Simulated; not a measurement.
A set of 12 reactions (isomerisation), with CCSD(T)/CBS values in kJ/mol:

```
                                   reaction      ΔE
           `[BH2][GaH][O]C` → `BC[O][GaH2]`   -11.0
                `CNB[SiH2]O` → `BN[SiH2]CO`    67.1
          `OC(Cl)O[SiH3]` → `OC(O)[SiH2]Cl`   -29.8
     `F[SiH2]S[SiH2]F` → `F[SiH](F)S[SiH3]`   -13.0
              `CNB[SiH2]O` → `B[Si](C)(N)O`     6.5
              `CBO[SiH2]C` → `BCC(O)[SiH3]`   393.5
               `CBO[SiH2]C` → `B[SiH](C)CO`   387.3
                        `BCCCO` → `BC(O)CC`    -9.5
                     `NC1OCO1` → `NC(=O)CO`  -141.2
`O=CC([SiH3])[SiH3]` → `O/C=C/[SiH2][SiH3]`    34.9
 `O=CC([SiH3])[SiH3]` → `C1O[SiH2]C[SiH2]1`  -159.4
          `CC(Cl)[SiH2]O` → `C[Si](C)(O)Cl`  -235.2
```

Program: an electronic-structure code. Geometries: PBE0-D4/def2-TZVP. ΔE: electronic, gas phase. CCSD(T)/CBS is the MP2 limit (def2-TZVPP, def2-QZVPP) plus CCSD(T) − MP2 in def2-TZVPP, frozen cores. DFT in def2-TZVPP. B3LYP here is the variant with VWN-RPA as its local correlation; programs differ in this. For Ga outer-core shells are correlated without core-valence functions, which leaves a few kJ/mol of doubt a bond. Scalar relativity is left out up to krypton. One conformer a species, not always the lowest. Close contacts that the SMILES don't draw, and that count in the energies: O···B 1.67 Å in `BC(O)CC`.

Task: Give the mean, mean absolute and largest difference (level minus CCSD(T)/CBS, kJ/mol) for: PBE-D4, PBE0-D4, B3LYP-D4, ωB97X-V, ωB97M-V, PBE, B3LYP, HF/def2-TZVPP, MP2/def2-TZVPP, SCS-MP2/def2-TZVPP, CCSD/def2-TZVPP, HF/def2-QZVPP, SCS-MP2/def2-QZVPP, CCSD/CBS(def2). (An estimate is asked.)

Result: The calculation gave: 
```tsv
level	mean	mean absolute	largest
PBE-D4	-3.1	9.4	-22.6
PBE0-D4	-2.7	5.1	-13.1
B3LYP-D4	0.6	4.2	12.8
ωB97X-V	-0.1	4.0	-8.1
ωB97M-V	-1.2	3.1	-9.5
PBE	-2.1	9.6	-19.8
B3LYP	2.1	6.0	13.8
HF/def2-TZVPP	7.0	10.3	31.1
MP2/def2-TZVPP	1.6	4.6	13.0
SCS-MP2/def2-TZVPP	3.9	4.7	14.1
CCSD/def2-TZVPP	2.0	2.5	6.1
HF/def2-QZVPP	7.3	10.8	31.9
SCS-MP2/def2-QZVPP	2.9	3.6	11.2
CCSD/CBS(def2)	0.3	1.9	5.7
```

The largest T1 diagnostic in the set is 0.015, for `BC[O][GaH2]` (customary mark 0.02).

CCSD(T)/CBS is a level of theory with its own doubt, and the functionals carry their triple-zeta basis error, so these figures describe this set and don't rank the functionals.

Wall-clock times of runs on species here (9 to 14 atoms): PBE-D4/def2-TZVPP single point (21 runs), 0.9 to 4.2 s each; B3LYP-D4/def2-TZVPP single point (21 runs), 1.8 to 8.6 s each; B97M-V/def2-TZVPP single point (15 runs), 4 to 17 s each; wB97M-V/def2-TZVPP single point (21 runs), 3.8 to 20 s each; PBE0-D4/def2-TZVP relaxation (21 runs), 15 s to 2.7 min each; CCSD(T)/def2-TZVPP single point (21 runs), 37 s to 6 min each. They ran on 4 threads of various AMD EPYC, Arm Neoverse and Intel Xeon processors. The hosts were shared, and the program was a development build.
